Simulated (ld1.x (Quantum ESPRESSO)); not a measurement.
Logarithmic derivatives: dysprosium, ultrasoft

- Element: dysprosium (Dy)
- Generator: ld1.x (Quantum ESPRESSO) 7.5
- Type: ultrasoft
- Functional: LDA (PZ)
- Relativity: scalar-relativistic
- Frozen core: [Kr] 4d10
- Valence charge: 20
- Reference configuration: 4f9 5s2 5p6 5d0 6s0 6p0 (charge +3)
- Partial waves: 5s (bound): rcut 1.75, rcutus 2.10 bohr; 6s (bound, empty): rcut 1.75, rcutus 2.10 bohr; 5p (bound): rcut 1.85, rcutus 2.15 bohr; 6p (bound, empty): rcut 1.85, rcutus 2.15 bohr; 5d (bound, empty): rcut 1.55, rcutus 1.95 bohr; 5d channel at -1.4 Ry: rcut 1.55, rcutus 1.95 bohr; 4f (bound): rcut 0.85, rcutus 1.05 bohr; 4f channel at -2.1 Ry: rcut 0.85, rcutus 1.05 bohr
- Local potential: all-electron potential smoothed inside 1.55 bohr (lloc = -1)
- Core correction: a·sin(br)/r model core, default radius (core density twice the valence density)
- Augmentation charge: PSQ, inside the norm-conserving radii

The phase is arctan(r·u′/u) with u = r·R(r), unwrapped; energies in Ry, scanned from -8 to 5 Ry. A pole is an energy at which the radial function vanishes at the test radius. The pseudo phase is shifted by a multiple of π to meet the all-electron one at the reference energy, and phase errors are pseudo minus all-electron; the curves can meet again beyond the range given. Levels narrower than the energy grid can be missing from the lists of poles.

```tsv
channel	radius (bohr)	reference energy (Ry)	poles, all-electron	poles, pseudo	unbroken range about the reference energy with phases within 0.05 rad	phase error 1 Ry above the reference energy (rad)
s	2.35	-1.70	-5.54, 3.80	-5.54, 1.15, 4.11	below 1.0	-0.001
p	2.35	-1.27	-3.44	-3.44	the whole range	+0.001
d	2.35	-1.84	-0.36	-0.36	below 3.0	-0.000
f	2.35	-2.57	-2.51, 3.51	-2.51, 3.53	the whole range	-0.000
```

Phases in the f channel:

```tsv
E (Ry)	all-electron	pseudo
-8.00	1.411	1.411
-7.52	1.405	1.405
-7.04	1.398	1.398
-6.56	1.391	1.391
-6.08	1.383	1.383
-5.60	1.373	1.373
-5.12	1.362	1.362
-4.64	1.348	1.348
-4.16	1.330	1.330
-3.68	1.306	1.306
-3.20	1.262	1.262
-2.72	0.986	0.986
-2.24	-1.796	-1.796
-1.76	-1.887	-1.887
-1.28	-1.964	-1.964
-0.80	-2.073	-2.074
-0.32	-2.271	-2.272
0.16	-2.707	-2.709
0.64	-3.526	-3.528
1.12	-4.128	-4.129
1.60	-4.394	-4.394
2.08	-4.529	-4.529
2.56	-4.611	-4.611
3.04	-4.668	-4.667
3.52	-4.713	-4.712
4.00	-4.752	-4.750
4.48	-4.789	-4.786
4.96	-4.827	-4.824
```

The calculation behind this took 1.2 s on one thread (processor not recorded).
